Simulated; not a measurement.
Reactions of C3H6Ge, SMILES `CC#[C][GeH3]`.

Computed with an electronic-structure code on PBE0-D4/def2-TZVP structures; ΔE is electronic, products minus reactants. CBS: MP2 limit from def2 TZ/QZ plus the TZ coupled-cluster correction, frozen cores. This one scheme is used for every species. DFT in def2-TZVPP. B3LYP here is the variant with VWN-RPA as its local correlation; programs differ in this. Elements past krypton have def2 core potentials. For Ge, W outer-core shells are correlated without core-valence functions, which leaves a few kJ/mol of doubt a bond. Scalar relativity is left out up to krypton. One conformer a species, not always the lowest.

```
                                                                                  reaction  B2PLYP (kJ/mol)  B3LYP-D4 (kJ/mol)  ωB97M-V (kJ/mol)  PBE0-D4 (kJ/mol)  CCSD(T)/CBS(def2) (kJ/mol)
                                       `CC#[C][GeH3]` + `CNCO` → `CN(C)CO` + `C#[C][GeH3]`               46                 46                42                50                          40
                                                       `CC#[C][GeH3]` + H₂ → `C#CC` + GeH₄               -4                 -5                -5                -4                           0
`CC#[C][GeH3]` + `[NH]=[W](=[NH])([OH])[Cl]` → `C[O][W](=[NH])(=[NH])[Cl]` + `C#[C][GeH3]`               70                 68                72                78                          70
                             `CC#[C][GeH3]` + `O[SiH](O)O` → `O[SiH](O)[O][GeH3]` + `C#CC`              -18                -22               -19               -12                         -17
                                         `CC#[C][GeH3]` + `CNC` → `C[N](C)[GeH3]` + `C#CC`               24                 20                21                25                          19
                                       `CC#[C][GeH3]` + `CCSCS` → `SC[S][GeH3]` + `CC#CCC`              -44                -49               -46               -51                         -42
                                            `CC#[C][GeH3]` + `BN` → `B[NH][GeH3]` + `C#CC`               22                 21                21                25                          20
                                     `CC#[C][GeH3]` + `NB(O)F` → `NB(F)[O][GeH3]` + `C#CC`              -19                -21               -19               -12                         -16
                                           `CC#[C][GeH3]` + `OCS` → `OC[S][GeH3]` + `C#CC`              -28                -34               -32               -35                         -31
                                               `CC#[C][GeH3]` + `OC=S` → `CC#COC=S` + GeH₄              127                119               127               120                         135
```

Largest T1 diagnostic: 0.020, for `[NH]=[W](=[NH])([OH])[Cl]`.

Wall times of runs on species here (2 to 14 atoms): PBE0-D4/def2-TZVPP single point (24 runs), 0.05 to 11 s each on 2 to 4 threads, plus one NVIDIA H100 GPU for one of the runs; B97M-V/def2-TZVPP single point (17 runs), 0.15 to 12 s each on 2 to 4 threads, plus one NVIDIA H100 GPU for one of the runs; PBE0-D4/def2-TZVP relaxation (24 runs), 0.15 s to 1.7 min each on 2 to 4 threads, plus one NVIDIA H100 GPU for 2 of the runs; PBE0-D4/def2-TZVP vibrational analysis (16 runs), 0.15 s to 3.4 min each on 2 to 4 threads. They ran on various AMD EPYC, Arm Neoverse and Intel Xeon processors (where recorded). Some hosts and some GPUs were shared, so the times are rough. The program was a development build.
